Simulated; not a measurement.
A nudged elastic band was laid between two geometries of CH7AsBN (11 atoms, charge 0, multiplicity 1).

All numbers below come from RKS BHLYP-D4/def2-mTZVP.

| Item | Value |
| --- | --- |
| movable images | 5 |
| climbing image | yes |
| spring | 5.0 eV/Å² |
| optimiser | quadratic models (default) |
| start path | through a guess of the saddle point |
| force threshold | 0.05 eV/Å |
| iteration limit | 60 |
| end points | relaxed |

First end point:

```xyz
11
Properties=species:S:1:pos:R:3
B -0.775 1.796 0.347
C -0.420 0.304 0.572
N 0.033 -0.423 -0.600
As 0.499 -2.191 -0.354
H -0.526 2.352 -0.668
H -1.270 2.404 1.235
H 0.304 0.304 1.406
H -1.290 -0.200 0.994
H 0.695 0.109 -1.135
H 0.839 -2.459 -1.806
H 1.976 -2.053 0.029
```

Last end point:

```xyz
11
Properties=species:S:1:pos:R:3
B -0.967 1.534 0.769
C 0.190 0.711 0.550
N 0.241 -0.141 -0.664
As -0.032 -2.014 -0.216
H -1.853 1.518 -0.046
H -1.074 2.230 1.725
H 1.070 0.560 1.150
H -0.529 0.165 -1.244
H 1.087 -0.011 -1.203
H 0.714 -2.574 -1.429
H 1.218 -2.036 0.630
```

(1) Which bonds break or form, and what moves?

(2) What energy profile does the band end with?

(3) What is the geometry of the highest image?

The band took 39 iterations and of the order of 23 core-minutes.

## Answers

(1) Bonds broken: C2–H8. Bonds formed: N3–H8.

(2) The forces met the threshold. The highest image is number 2 of 0 to 6, 2.52 eV above the first end and 1.58 eV above the last; the last end lies 0.94 eV above the first. The profile has 2 maxima (images 2, 4) with wells between them (image 3): this band takes more than one step, which may be the mechanism or a detour left from its start path. Neighbouring images differ by up to 2.5 eV, so the band resolves the path poorly. A vibrational analysis at the climbing image gives one clearly imaginary mode, 1775i cm⁻¹: a first-order saddle point. The orbitals stay closed-shell, which can raise the energy where a bond breaks towards radicals; this wasn't checked here.

| image | path coordinate (Å) | energy (eV) | C2–H8 (Å) | N3–H8 (Å) |
| --- | --- | --- | --- | --- |
| 0 | 0.00 | 0.00 | 1.09 | 2.08 |
| 1 | 1.10 | 0.05 | 1.10 | 2.09 |
| 2 | 2.19 | 2.52 | 1.30 | 1.21 |
| 3 | 3.75 | 0.96 | 2.08 | 1.01 |
| 4 | 5.32 | 1.15 | 2.10 | 1.01 |
| 5 | 6.88 | 1.10 | 2.04 | 1.01 |
| 6 | 8.44 | 0.94 | 2.01 | 1.01 |

(3) 
```xyz
11
Properties=species:S:1:pos:R:3
B -0.544 1.845 0.491
C -0.374 0.419 0.730
N -0.151 -0.562 -0.473
As 0.802 -2.130 -0.108
H -0.486 2.281 -0.618
H -0.789 2.568 1.398
H -0.308 -0.122 1.655
H -1.220 -0.215 -0.033
H 0.120 -0.023 -1.277
H 0.825 -2.602 -1.548
H 2.191 -1.515 -0.198
```

Time of the run: 12 min on 2 threads of Arm Neoverse V1, on a shared host, peak memory 0.27 GiB.
